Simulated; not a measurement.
The thorium ion Th37+, configuration [Kr] 4d10 4f5 5d2 (not the ground configuration).

Method: scalar-relativistic Kohn-Sham, PW91, spin-polarised, spherical densities, point nucleus; open shells are filled with parallel spins first (spin-orbit coupling, left out, can overturn this in heavy ions); computed with a radial shooting solver on a logarithmic mesh with Libxc functionals.

Energy parts (eV):
part                       energy
total                  -698147.51
kinetic                 818152.68
electron-nucleus      -1686296.36
Hartree                 180793.33
exchange-correlation    -10797.16

Orbitals (lengths in bohr, moments of r in powers of bohr; r(90%) holds 90 % of the orbital's charge):
orbital  occ.  eigenvalue (eV)  r(90%)
1s down     1        -111508.9  0.0260
1s up       1        -111508.9  0.0260
2s up       1        -21844.42  0.0924
2s down     1        -21843.22  0.0924
2p up       3        -18505.43  0.0897
2p down     3        -18504.40  0.0897
3s up       1        -6537.968   0.223
3s down     1        -6529.852   0.223
3p up       3        -5604.218   0.233
3p down     3        -5595.676   0.233
3d up       5        -4774.480   0.219
3d down     5        -4767.558   0.218
4s up       1        -2596.559   0.453
4s down     1        -2584.736   0.454
4p up       3        -2273.598   0.484
4p down     3        -2262.462   0.484
4d up       5        -1951.162   0.500
4d down     5        -1939.855   0.500
4f up       5        -1629.146   0.483
4f down     0        -1616.135   0.484
5s up       0        -1348.345   0.808
5s down     0        -1338.298   0.809
5p up       0        -1217.195   0.863
5p down     0        -1207.446   0.863
5d up       2        -1078.106   0.912
5d down     0        -1068.419   0.912

The highest occupied level is 5d up at -1078.1 eV. The configuration is held as typed, so some empty levels lie below it. Summed over all electrons, <r^2> = 4.363 bohr^2, which gives a Langevin (diamagnetic) susceptibility term of -3.46 x 10^-6 cm^3/mol. Spin moment in Bohr magnetons: 7. The density falls to 0.001 e/bohr^3 at r = 1.37 bohr.

The calculation behind this took 0.28 s (wall time) on one thread (processor not recorded).
